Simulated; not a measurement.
Effect of the nuclear size on neutral seaborgium, [Rn] 5f14 6d4 7s2. Method: Dirac Kohn-Sham, relativistic LDA (MacDonald-Vosko exchange, VWN5 correlation), spin-unpolarised, spherical densities, finite nucleus; open shells are shared between the two j in proportion to 2j + 1; Fermi nuclear charge, rms radius 5.97 fm; computed with a radial shooting solver on a logarithmic mesh with Libxc functionals. The rms radius is varied about that value; shifts are against it.

rms radius (fm),total energy shift (eV),density at nucleus (e/bohr^3),1s1/2 shift (meV),2s1/2 shift (meV),6s1/2 shift (meV),6p1/2 shift (meV),7s1/2 shift (meV),6d5/2 shift (meV),7p1/2 (empty) shift (meV)
5.2983,-301,2.209e+07,-110000,-21700,-88.9,-5.84,-7.52,3.67,0.902
5.6862,-127,2.088e+07,-46500,-9180,-37.6,-2.48,-3.17,1.55,0.381
5.9666,0,2.009e+07,0.000,0.000,0.000,0.000,0.000,0.000,0.000
6.438,217,1.89e+07,79100,15600,63.9,4.24,5.40,-2.64,-0.647
7.1719,561,1.733e+07,205000,40400,165,11.0,13.9,-6.84,-1.67

Slopes of the eigenvalues against <r^2> in GHz/fm^2, as finite differences over the two radii next to the reference (eigenvalue slopes, not the field-shift constants of lines): 1s1/2 3330000, 2s1/2 658000, 6s1/2 2690, 6p1/2 178, 7s1/2 227, 6d5/2 -111, 7p1/2 (empty) -27.3.

Run times: 5 timed runs behind this needed 0.25 s of wall time each, on one thread (processor not recorded).
